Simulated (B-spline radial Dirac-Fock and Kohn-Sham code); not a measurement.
Magnetic form factor of the 4f shell of Es⁴³⁺

System: Es⁴³⁺, [Kr] 4d10 4f10.

Model: relativistic Hartree-Fock (Dirac-Fock) wave functions, averaged over the configuration. Program: a radial atomic solver. ⟨j_K⟩ is the integral of the 4f radial density with the spherical Bessel function j_K(4πsr), s = sin θ/λ.

Hund's rules give S = 2, L = 6, J = 8 for 4f10, so g = 1.250, and the dipole approximation is F = ⟨j0⟩ + C₂⟨j2⟩ with C₂ = (2 − g)/g = 0.600.

```
s (Å⁻¹)    ⟨j0⟩    ⟨j2⟩    ⟨j4⟩    ⟨j6⟩  F (dipole)
      0  1.0000  0.0000  0.0000  0.0000      1.0000
   0.05  0.9983  0.0007  0.0000  0.0000      0.9987
    0.1  0.9932  0.0027  0.0000  0.0000      0.9948
   0.15  0.9847  0.0061  0.0000  0.0000      0.9883
    0.2  0.9729  0.0108  0.0000  0.0000      0.9793
   0.25  0.9579  0.0167  0.0001  0.0000      0.9679
    0.3  0.9400  0.0237  0.0002  0.0000      0.9542
   0.35  0.9192  0.0318  0.0004  0.0000      0.9382
    0.4  0.8957  0.0408  0.0007  0.0000      0.9202
   0.45  0.8698  0.0506  0.0011  0.0000      0.9001
    0.5  0.8417  0.0611  0.0016  0.0000      0.8783
    0.6  0.7799  0.0836  0.0032  0.0001      0.8300
    0.7  0.7124  0.1071  0.0056  0.0002      0.7767
    0.8  0.6413  0.1307  0.0090  0.0004      0.7197
    0.9  0.5687  0.1532  0.0134  0.0007      0.6606
      1  0.4965  0.1737  0.0189  0.0013      0.6007
    1.1  0.4264  0.1916  0.0253  0.0021      0.5413
    1.2  0.3597  0.2063  0.0327  0.0032      0.4835
    1.4  0.2406  0.2252  0.0493  0.0065      0.3757
    1.6  0.1444  0.2298  0.0670  0.0116      0.2823
```

Radial moments of the shell: ⟨r²⟩ = 0.09324, ⟨r⁴⟩ = 0.01402, ⟨r⁶⟩ = 0.003114 in powers of bohr.

Values without a named source are computed, but for edge energies of neutral atoms, which are taken from tables.
